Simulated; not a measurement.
## Which method gave which barrier?

Saddle point of C2H5BF2, singlet (C₂H₅BF₂ ([CH3][CH2][B]([F])[F]) → BHF₂ ([F][BH][F]) + C₂H₄ (C=C); bonds formed: B1–H4; bonds broken: B1–C2, C3–H4), PBE0-D4/def2-TZVP structure:

```csv
atom,x (Å),y (Å),z (Å)
B1,-0.5192,0.6931,0.4368
C2,0.9938,-0.2137,0.0751
C3,-0.0639,-0.7568,-0.6356
H4,-1.4394,0.1397,-0.2474
F5,-0.3518,1.9712,-0.0193
F6,-0.7998,0.5129,1.7628
H7,1.6649,0.4826,-0.4080
H8,1.3102,-0.6716,1.0018
H9,-0.5725,-1.6484,-0.2871
H10,-0.2224,-0.5089,-1.6789
```

Basis: def2-TZVPP, with def2-QZVPP for the basis limit; cores frozen in the correlated methods. B3LYP uses VWN-RPA correlation. Extrapolation: Hartree–Fock as exp(−7.88 √X), correlation as X^−2.97. Four methods, as single points on the PBE0-D4 structures, gave these electronic barriers from the start structure: 52.69, 60.25, 62.00, 71.95 kcal/mol.

(1) The methods were, in alphabetical order, B3LYP-D4, CCSD(T), HF, SPW92. Which gave which? (Judge from chemistry; the calculation decides.)

T1 diagnostic: at most 0.013.

## Answers

(1) The calculation gives: SPW92 52.69; B3LYP-D4 60.25; CCSD(T) 62.00; HF 71.95 kcal/mol. For comparison, CCSD(T) at an estimated basis limit (MP2 extrapolated from triple and quadruple zeta, plus CCSD(T) − MP2 in triple zeta) gives 62.16 kcal/mol.

Labels in which every atom is bracketed show which atoms are joined, not bond orders.

For scale, one of the runs: CCSD(T)/def2-TZVPP, 225 basis functions, launched by `dft run in.yaml --threads 4 --pin off --events-out ev --progress --plain --max-ram 9574MiB`. Hardware: 4 CPU threads of an Intel Xeon, shared host. Wall time 76 s; peak host memory 4 GiB.
